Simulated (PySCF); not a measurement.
`Cc1cccnc1`, C$_{6}$H$_{7}$N

Molfile (atoms numbered from 1):
```
C6H7N
     RDKit          3D

 14 14  0  0  0  0  0  0  0  0999 V2000
   -2.0449    0.1638    0.0734 C   0  0  0  0  0  0  0  0  0  0  0  0
   -0.5576   -0.0159    0.0188 C   0  0  0  0  0  0  0  0  0  0  0  0
    0.3304    1.0319    0.2766 C   0  0  0  0  0  0  0  0  0  0  0  0
    1.7015    0.7966    0.2389 C   0  0  0  0  0  0  0  0  0  0  0  0
    2.1456   -0.4907   -0.0596 C   0  0  0  0  0  0  0  0  0  0  0  0
    1.3192   -1.5011   -0.3146 N   0  0  0  0  0  0  0  0  0  0  0  0
    0.0131   -1.2617   -0.2756 C   0  0  0  0  0  0  0  0  0  0  0  0
   -2.5592   -0.5375   -0.5996 H   0  0  0  0  0  0  0  0  0  0  0  0
   -2.3381    1.1858   -0.2070 H   0  0  0  0  0  0  0  0  0  0  0  0
   -2.4275   -0.0197    1.0913 H   0  0  0  0  0  0  0  0  0  0  0  0
   -0.0535    2.0307    0.5042 H   0  0  0  0  0  0  0  0  0  0  0  0
    2.4172    1.5981    0.4345 H   0  0  0  0  0  0  0  0  0  0  0  0
    3.2184   -0.7122   -0.0977 H   0  0  0  0  0  0  0  0  0  0  0  0
   -0.6432   -2.1134   -0.4968 H   0  0  0  0  0  0  0  0  0  0  0  0
  1  2  1  0
  2  3  1  0
  3  4  2  0
  4  5  1  0
  5  6  2  0
  6  7  1  0
  7  2  2  0
  1  8  1  0
  1  9  1  0
  1 10  1  0
  3 11  1  0
  4 12  1  0
  5 13  1  0
  7 14  1  0
M  END
```

The calculation used PySCF, quadratic response CAM-B3LYP/def2-TZVPD first hyperpolarisability, Taylor convention, gas phase. Geometry: PBE0-D3(BJ)/def2-SVP.

Give the tensor of the second harmonic β(−2ω;ω,ω) at 1907 nm in the axes of these coordinates.

In au, Taylor convention; rows are the first index (the induced dipole):
|  | xx | yy | zz | xy | xz | yz |
| --- | --- | --- | --- | --- | --- | --- |
| x | -47.3 | -4.8 | -2.6 | -10.6 | -1.5 | +0.7 |
| y | -10.2 | -9.8 | -9.6 | -4.9 | +0.6 | +11.5 |
| z | -1.3 | +11.6 | -15.7 | +0.6 | -2.6 | -9.9 |

Norm of βᵢ = ⅓ Σⱼ (βᵢⱼⱼ + βⱼᵢⱼ + βⱼⱼᵢ): 62.8 au, hyper-Rayleigh value 25.5 au.

Timing: the PySCF run behind this (14 atoms in its input) needed 72 s of wall time on one thread of Arm Neoverse V1, with a peak memory of 1.2 GiB. The host was shared with other jobs.
